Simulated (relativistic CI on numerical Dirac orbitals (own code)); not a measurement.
**Line list: Forbidden lines, Ac LXXXVI**

Method of calculation: Dirac-Coulomb-Breit CI, KLI orbitals optimised for each configuration, model QED (radiative potential, 1s self-energy scaled to tabulated hydrogen-like ionisation energies), unscaled Slater integrals (own radial code, finite nucleus).

CI space (outside the closed core 1s2): 2s², 2s2p, 2p², 2p3s, 2p3p, 2s3s, 2s3p, 2s3d, 2s4s, 2s4p, 2s4d, 2s4f, 2s5s, 2s5p, 3s², 2s5d, 2s5f, 2s5g, 3s3p, 3p². Levels of other configurations are missing.

| λ vac (Å) | Lower | Upper | Type | A (s⁻¹) | E lower (eV) | E upper (eV) |
| --- | --- | --- | --- | --- | --- | --- |
| 0.4863 | 2s2p ³P°1 [3] | 2s5f ³F°3 [59] | E2 | 1.27e+13 | 285.7 | 25778.9 |
| 0.5345 | 2s2p ³P°1 [3] | 2s4f ³F°3 [45] | E2 | 1.82e+13 | 285.7 | 23481.4 |
| 0.5623 | 2s2p ³P°2 [5] | 2s5f ³F°4 [61] | E2 | 1.57e+13 | 3757.0 | 25806.1 |
| 0.5653 | 2s2p ¹P°1 [6] | 2s5f ¹F°3 [63] | E2 | 1.33e+13 | 3873.8 | 25807.2 |
| 0.6269 | 2s2p ³P°2 [5] | 2s4f ³F°4 [47] | E2 | 2.31e+13 | 3757.0 | 23534.4 |
| 0.6306 | 2s2p ¹P°1 [6] | 2s4f ¹F°3 [48] | E2 | 1.96e+13 | 3873.8 | 23536.2 |
| 0.6894 | 2s2p ³P°0 [2] | 2s3p ³P°2 [19] | E2 | 2.32e+12 | 246.0 | 18229.6 |
| 0.6910 | 2s2p ³P°1 [3] | 2s3p ³P°2 [19] | E2 | 3.58e+12 | 285.7 | 18229.6 |
| 0.8567 | 2s2p ³P°2 [5] | 2s3p ³P°2 [19] | E2 | 3.47e+12 | 3757.0 | 18229.6 |
| 0.8637 | 2s2p ¹P°1 [6] | 2s3p ³P°2 [19] | E2 | 1.39e+12 | 3873.8 | 18229.6 |
| 0.9230 | 2s2p ³P°2 [5] | 2s3p ³P°0 [14] | E2 | 9.67e+12 | 3757.0 | 17189.1 |
| 0.9311 | 2s2p ¹P°1 [6] | 2s3p ³P°0 [14] | M1 | 4.55e+11 | 3873.8 | 17189.1 |
| 3.5717 | 2s2p ³P°1 [3] | 2s2p ³P°2 [5] | M1 | 1.84e+11 | 285.7 | 3757.0 |

Terms are leading LS components. Brackets give the number of a level in order of energy, since labels repeat. The list gives strong lines, with weight on those to low levels, among the lowest 66 of 76 levels, so that lines to higher ones, which can be the strongest, are missing. Levels whose partners in the same complex of configurations lie outside the list can be far off, and so can their lines. Rates are taken at the computed energies, electric ones in the length gauge.

At this charge energies of transitions that change n are usually good to better than 1 %, and those within a shell (Δn = 0) to a few per cent.

LS names give the leading component of a level, which can be under half, so a name can repeat, a term be missing and a line seem to break the LS rules.

Timing: the calculation behind this took 2 s of wall time on one thread (processor not recorded).
